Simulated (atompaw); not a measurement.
**PBEsol PAW (atompaw) dataset for P (Z = 15), scalar-relativistic all-electron reference.**

atompaw 4.2.0.5 was run on this input:

```
P 15
GGA-PBESOL scalarrelativistic loggrid 1500 logderivrange -4 5 226
3 3 0 0 0 0
3 1 1
0 0 0
c
c
v
c
v
1
1.60 1.45 1.25 1.05
y
-1.5
n
y
2.35
n
custom polynom gramschmidtortho sinc
bessel
1.60
1.60
1.60
1.60
PWSCFOUT
UPFDX 0.0125d0 UPFXMIN -7.d0 UPFZMESH 15.d0
END
```

Command:

```bash
atompaw < P.input > P.log
```

Output (summary file):

```
Completed calculations for P (AE)

 Exchange-correlation type: GGA, Perdew-Burke-Ernzerhof modified (PBEsol)

 Radial integration grid is logarithmic
 r0 =   5.3031253E-04 h =   7.9546880E-03   n =      1500 rmax =   8.0000000E+01

 Scalar relativistic calculation

 AEatom converged in  22 iterations
   nz     =  15.00
   delta  =       7.488564746321E-17

 All Electron Orbital energies:
  n  l      occupancy      energy
  1  0      2.0000000E+00 -1.5467505E+02
  2  0      2.0000000E+00 -1.4485299E+01
  3  0      2.0000000E+00 -2.4913743E+00
  2  1      6.0000000E+00 -1.0870835E+01
  3  1      1.0000000E+00 -1.7816423E+00

 Total energy
   Total                    :     -680.50935847495577

 ---
 Completed calculations for P (SC)

 Exchange-correlation type: GGA, Perdew-Burke-Ernzerhof modified (PBEsol)

 Radial integration grid is logarithmic
 r0 =   5.3031253E-04 h =   7.9546880E-03   n =      1500 rmax =   8.0000000E+01

 Scalar relativistic calculation

 SCatom converged in   3 iterations
   nz     =  15.00
   delta  =       4.608442790572E-17

 Valence Electron Orbital energies:
  n  l      occupancy      energy
   3  0      2.0000000E+00 -2.4913743E+00
   3  1      1.0000000E+00 -1.7816423E+00

 Total energy
   Total                    :     -680.50935847622452
   Valence                  :      -51.84503575327592

 PAW parameters:
       lmax =            1
         rc =    1.6095458087946815
        irc =         1009
   rc_shape =    1.4513660152812233
    rc_vloc =    1.2576747230700704
    rc_core =    1.0556754260300922
   Vloc: truncated form - Vps(r)=A.sin(qr)/r for r<rc
   Projector type: polynomial pseudization + Gram-Schmidt ortho.
   Sinc^2 compensation charge shape zeroed at   1.4514E+00

 Number of basis functions     4
 No.   n  nodes  l      Energy         Cp coeff         Occ
  1    3    2    0   -0.2491374E+01  0.1000000E+01  0.2000000E+01
  2  999    3    0   -0.1500000E+01  0.8456380E-03  0.0000000E+00
  3    3    1    1   -0.1781642E+01  0.1000000E+01  0.1000000E+01
  4  999    2    1    0.2350000E+01  0.2881874E-01  0.0000000E+00

 Eigenvalues of overlap operator (in the basis of projectors):
    1        4.82742977E-02
    2        1.61731498E-01
    3        1.94580430E+00
    4        5.07945171E+00

 Orbital leakage outside PAW augmentation regions
   orb  is_core?  %out_of_sphere
   1 0    T           0.00
   2 0    T           0.07
   3 0    F          54.76
   2 1    T           0.13
   3 1    F          65.88

 Summary of PAW energies
   Total valence energy     :    -51.84505692783758
   Smooth energy            :     15.30324207555687
   One center               :    -67.14829900339446
   Smooth kinetic           :      3.04110690604094
   Vloc energy              :      0.51410320725694
   Smooth exch-corr         :     -4.72356486432996
   One-center xc            :    -38.84230736798919
```

The run took about 0.86 s on one core of a shared server CPU.
